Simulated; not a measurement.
## CH3BBrF: structure from calculated spectroscopic constants

These gas-phase data were calculated for one isomer of CH3BBrF at B3LYP-D3(BJ)/def2-SVP (harmonic, unscaled wavenumbers; equilibrium rotational constants with average atomic masses):

```
rotational constants            : 8.733, 2.752, 2.12 GHz
all wavenumbers above 1500 cm⁻¹ : 3147, 3103, 3026
dipole moment                   : 1.70 D (PBE0/def2-TZVPD)
```

Candidates:

(1) `CB(F)Br`, a singlet
(2) `FBCBr`, a singlet

Which candidate do the data belong to?

Candidate (1). No mode falls between 2350 and 2900 cm⁻¹, where the B–H stretch of (2) would stand.

The same quantities for all candidates:

```
     rotational constants (GHz)  wavenumbers above 1500 cm⁻¹  dipole (D)  E above the lowest, B3LYP-D3(BJ)/def2-SVP (kcal/mol)
(1)          8.733, 2.752, 2.12             3147, 3103, 3026        1.70                                                   0.0
(2)         13.83, 2.126, 1.971             3191, 3108, 2638        1.77                                                  35.8
```

Each candidate is one conformer. Programs: an electronic-structure code.

Cost: 7 timed runs behind this (inputs of 7 atoms) took 6.3 to 69 s of wall time each (median 16 s), on 2 threads of Intel Xeon Platinum 8259CL (Skylake/Cascade Lake). Launch command: `dft run input.yaml --threads 2 --pin off --max-ram 4350MiB --events-out events.jsonl --progress --plain --runs-dir runs`. The hosts were shared, and the program was a development build.
